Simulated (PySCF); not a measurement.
# Structure elucidation problem

An unknown has the formula C$_{8}$H$_{11}$NO. Its calculated NMR data are:

¹H NMR (400 MHz, computed): δ 8.23 (d, 2H), 7.18 (d, 2H), 2.53 (sept, 1H), 1.22 (d, 6H).

¹³C{¹H} NMR (computed): δ 146.5, 144.0, 130.4, 38.8, 26.6.

Calculated, not measured (PySCF 2.14.0 with density-fitted response routines): shielding tensors at PBE0/pcSseg-1 (GIAO), geometry: GFN2-xTB. No solvent, non-relativistic Hamiltonian, equivalent nuclei averaged, single conformer.

Chemical shifts δ = σref − σ; ¹H (31.72 ppm), ¹³C (186.93 ppm) against TMS, all at this level.

Task: Which of these isomers gave the spectra?
A. C=C[C@@H](C)Nc1ccoc1
B. CC(C)c1cc[n+]([O-])cc1
C. COc1cccc(CN)c1
D. CC1=CCC=C(C(N)=O)C1
E. CCCc1cc[n+]([O-])cc1
F. CC(=O)NC1=CCC=CC1

Result: B. 

1. The formula gives 4 degrees of unsaturation (1 ring in the answer).
2. 5 carbon signals for 8 carbons: some carbons are equivalent by symmetry or fast rotation.
3. Carbon types of the structure: 1 × C, 5 × CH, 2 × CH3, which accounts for all hydrogens.
4. δC 146.5: substituted aromatic carbon.
5. δC 144.0: aromatic CH next to a ring nitrogen; the adjacent pyridine-type nitrogen withdraws density from it.
6. δC 130.4: aromatic CH; the aromatic region.
7. δC 26.6: methyl carbon; aliphatic region, no heteroatom directly attached.
8. δH 7.18: hydrogen on an aromatic CH; the ring current deshields protons in the ring plane.

The others: C=C[C@@H](C)Nc1ccoc1 would give 8 carbon signals, not 5; CC(=O)NC1=CCC=CC1 would give 8 carbon signals, not 5; COc1cccc(CN)c1 would give 8 carbon signals, not 5; CC1=CCC=C(C(N)=O)C1 would give 8 carbon signals, not 5; CCCc1cc[n+]([O-])cc1 would give 6 carbon signals, not 5.

Shifts are as computed. Against solution values, carbons near 30 ppm lie about +3 ppm off and those near 130 ppm about +5 ppm. Of 1211 compounds with measured shifts, 218 miss one by over three times the rms of a fit or turn the order of signals round; such compounds aren't used in these exercises. No couplings were computed; multiplicities are counted from neighbouring protons, with m where these are inequivalent, close in shift, in a saturated or five-membered ring or joined by F or P, and br s for small geminal =CH2 splittings.

Timing: 6 timed runs behind this (PBE0/pcSseg-1 NMR shielding; inputs of 21 atoms) needed 44 to 92 s of wall time each (median 52 s), on one thread of various Arm Neoverse and Intel Xeon processors (where recorded). Some hosts were shared with other jobs, which can slow a run.
